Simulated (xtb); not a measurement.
lithium fluoride (FLi), singlet, from a rough starting geometry (GFN-xTB shapes and energies of metal compounds can be far from the true ones).

Input for xtb:
```
$ xtb mol.xyz --gfn 2 --opt vtight --json

# file mol.xyz
2

Li     0.01989282     0.00355694    -0.85458647
F      0.00661692     0.03922763     0.82925099
```

**Question.** What does this run give for the HOMO-LUMO gap, dipole moment, total energy at the end of the optimisation?

**Answer.** 
HOMO-LUMO gap: 5.17 eV
dipole moment: 6.06 D
total energy at the end of the optimisation: -5.080531 Ha
